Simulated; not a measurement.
Values are calculated unless marked as measured or tabulated.
All-electron atom: Rn V in [Hg] 6p2. Code: a radial shooting solver on a logarithmic mesh with Libxc functionals. Model: scalar-relativistic Kohn-Sham, SCAN, spin-polarised, spherical densities, finite nucleus; open shells are filled with parallel spins first (spin-orbit coupling, left out, can overturn this in heavy ions); meta-GGA in the generalised Kohn-Sham scheme; Fermi nuclear charge, rms radius 5.6915 fm.

Normalised radial functions P(r) = r R(r), r in bohr:

```
   r/bohr * 5p up, o 5d down (the largest magnitude, 1.28, reaches the edge; | marks zero, & curves that meet)
 0.002568                             &
 0.002966                             &
 0.003453                             o*
 0.003987                             o*
 0.004642                             o*
 0.005361                             o*
 0.006241                             o*
 0.007208                             o *
 0.008391                             o *
  0.00969                             o  *
  0.01128                             o  *
  0.01303                             o   *
  0.01505                             o    *
  0.01752                             |o   *
  0.02023                             |o    *
  0.02355                             |o     *
   0.0272                             | o    *
  0.03166                             | o    *
  0.03657                             |  o   *
  0.04257                             |   o *
  0.04916                             |    &
  0.05723                             |  *  o
   0.0661                             *      o
  0.07695                         *   |       o
  0.08887                      *      |        o
   0.1035                    *        |       o
   0.1195                   *         |      o
   0.1391                    *        |    o
   0.1606                       *     | o
    0.187                          o  *
    0.216                      o      |     *
   0.2514                   o         |           *
   0.2904                 o           |              *
   0.3353                 o           |             *
   0.3904                    o        |        *
   0.4508                          o  *
   0.5249                  *          |    o
   0.6061          *                  |           o
   0.7057    *                        |                 o
    0.815  *                          |                     o
   0.9487    *                        |                       o
    1.096         *                   |                     o
    1.276               *             |                 o
    1.473                    *        |             o
    1.715                        *    |         o
    1.981                           * |     o
    2.306                            *|  o
    2.663                             * o
      3.1                             *o
     3.58                             &
    4.168                             &
    4.813                             &
    5.603                             &
    6.471                             &
```

5p up: eigenvalue -173.94 eV, 3 radial nodes at r = 0.0652, 0.187, 0.450 bohr, <r> = 0.869 bohr, 90 % of the charge inside 1.24 bohr. 5d down: eigenvalue -90.149 eV, 2 radial nodes at r = 0.171, 0.480 bohr, <r> = 1.06 bohr, 90 % of the charge inside 1.56 bohr.

Cost: the calculation behind this took 0.36 s of wall time on one thread (processor not recorded).
